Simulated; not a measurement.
Values are calculated unless marked as measured or tabulated.
Task: The table gives one normalised radial function P(r) = r R(r) (large component) of Th4+ in [Xe] 4f14 5d10 6s1.5 6p6 6d0.5 (r in bohr). Code: a radial shooting solver on a logarithmic mesh with Libxc functionals. Model: Dirac Kohn-Sham, RPBE, spin-unpolarised, spherical densities, finite nucleus; open shells are shared between the two j in proportion to 2j + 1; Fermi nuclear charge, rms radius 5.7848 fm.

| r | P |
|---|---|
| 0.001191 | 0.0696 |
| 0.001615 | 0.0834 |
| 0.002188 | 0.0981 |
| 0.002942 | 0.1120 |
| 0.003987 | 0.1233 |
| 0.005404 | 0.1279 |
| 0.007324 | 0.1202 |
| 0.009926 | 0.0933 |
| 0.01345 | 0.0416 |
| 0.01823 | -0.0351 |
| 0.02471 | -0.1229 |
| 0.03349 | -0.1863 |
| 0.04538 | -0.1717 |
| 0.06151 | -0.0409 |
| 0.08269 | 0.1573 |
| 0.1121 | 0.2719 |
| 0.1519 | 0.1155 |
| 0.2058 | -0.2385 |
| 0.279 | -0.3641 |
| 0.3781 | 0.0280 |
| 0.5124 | 0.5135 |
| 0.6945 | 0.3678 |
| 0.9412 | -0.3896 |
| 1.276 | -0.9542 |
| 1.715 | -0.8643 |
| 2.324 | -0.4208 |
| 3.15 | -0.1082 |
| 4.269 | -0.0132 |
| 5.786 | -0.0006 |
| 7.841 | 0.0000 |

Which n and l does it have? It may be an empty orbital.

Result: n = 6, l = 0: the number of nodes gives n - l - 1 = 5, the rise at small r points to l (this Dirac orbital starts outside the nucleus as r^gamma with gamma = sqrt((l + 1)^2 - (Z/c)^2) = 0.75; the j = 1/2 orbital of l + 1 starts with the same power, but with a smaller coefficient, and then steepens), and the extent must fit the shell. The curve is that of 6s1/2. 6s1/2: eigenvalue -79.439 eV, 5 radial nodes at r = 0.0160, 0.0656, 0.169, 0.372, 0.815 bohr, <r> = 1.51 bohr, 90 % of the charge inside 2.13 bohr.

Time and hardware: the calculation behind this needed 0.2 s of wall time on one thread of Intel Xeon Platinum 8488C. The host was shared with other jobs, which can slow a run.
